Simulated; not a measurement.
Results of a calculation; reference values are marked as such.
Problem. Coulomb parameter of the 5f shell of the curium ion Cm+ in the model configuration [Rn] 5f5.5 7s2 7p1.5, as a second difference U = [E(n + 1) + E(n - 1) - 2 E(n)] / (1)^2 with all orbitals relaxed. "Bare": the charge of the atom changes with n. "Screened": the 7p shell takes up the change at fixed total charge, which measures U(5f,5f) + U(7p,7p) - 2 U(5f,7p). Code: a radial shooting solver on a logarithmic mesh with Libxc functionals. Model: scalar-relativistic Kohn-Sham, PBE, spin-unpolarised, spherical densities, point nucleus. Estimate both.

Solution. U(bare) = 13.619 eV, U(screened by 7p) = 6.260 eV, against the Slater integral F0(5f,5f) = 21.680 eV with frozen orbitals.

Time and hardware: 5 timed runs behind this needed 0.19 to 0.21 s of wall time each (median 0.2 s), on one thread (processor not recorded).
